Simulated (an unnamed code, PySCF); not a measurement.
Gas-phase reaction R1 → P1, each structure at its B3LYP-D3(BJ)/def2-TZVP stationary point, reached from a drawn start; harmonic modes at that level show minima.
P1, C3H8Cl (SMILES CCC.[Cl]) (charge 0, multiplicity 2):
```xyz
12

C      1.0573     0.7087    -0.4851
C      0.0018    -0.3508    -0.2922
C     -1.3408     0.1182     0.2090
H      2.0180     0.2747    -0.7615
H      0.7526     1.3903    -1.2872
H      1.1922     1.3013     0.4210
H      0.4297    -1.0891     0.5580
H     -0.0742    -1.0368    -1.1384
H     -2.0121    -0.7176     0.4049
H     -1.2384     0.7028     1.1245
H     -1.8121     0.7588    -0.5449
Cl     1.0260    -2.0603     1.7918
```
R1, C3H8Cl (SMILES CCC.[Cl]) (charge 0, multiplicity 2, Z-matrix in Å and degrees):
```
C
H 1 1.0923
H 1 1.0923 2 106.76
C 1 1.5119 2 109.66 3 118.74
H 4 1.0907 1 113.85 2 57.67
H 4 1.0907 5 110.39 1 -129.49
H 4 1.1525 5 104.43 6 -111.72
C 1 1.5331 2 109.62 3 -118.66
H 8 1.0914 1 110.54 2 58.44
H 8 1.0919 9 107.98 1 -121.80
H 8 1.0919 9 107.98 10 -116.39
Cl 7 1.8106 5 144.25 4 177.72
```

Quantity: the reaction energy.

P less R. No zero-point or thermal terms; open shells are unrestricted. One arrangement of each flexible species, with no search for the lowest. No counterpoise correction.

Frozen-core correlation throughout. CBS(a, b) extrapolates the correlation energy as X⁻³ and adds the Hartree–Fock energy of set b.

Programs: unnamed code (Gaussian orbitals); PySCF for the D3/D4 terms. All values are computed, each at the level named.

Costs are ratios of core time to PBE/def2-TZVPPD (roughly 110 s), for whole runs (searches for the state included, and forces where a run took them) on one shared machine, so rough; each difference counts from -2.27 kcal/mol (MP2/CBS(aug-cc-pV(T+d)Z, aug-cc-pV(Q+d)Z) + ΔCCSD(T)/aug-cc-pV(D+d)Z, a level with limits of its own).

```tsv
level	basis functions	cost	difference (kcal/mol)
SVWN5/def2-TZVPPD	298	×0.6	-3.79
BHLYP/def2-TZVPPD	298	×0.6	0.66
B2PLYP-D3(BJ)/def2-TZVPPD	298	×0.8	-0.58
CAM-B3LYP/def2-TZVPPD	298	×0.8	-0.26
PBE0/def2-TZVPPD	298	×0.8	-1.26
PBE0-D3(BJ)/def2-TZVPPD	298	×0.8	-1.54
B3LYP/def2-TZVPPD	298	×0.9	-0.41
PBE/def2-TZVPPD	298	×1	-1.83
revPBE/def2-TZVPPD	298	×1	-1.22
wB97M-V/def2-TZVPPD	298	×1	-0.39
CCSD(T)/aug-cc-pV(D+d)Z	173	×2	0.22
MP2/CBS(aug-cc-pV(T+d)Z, aug-cc-pV(Q+d)Z)	-	×3	-0.52
```

The unnamed code is a program for electronic structure.
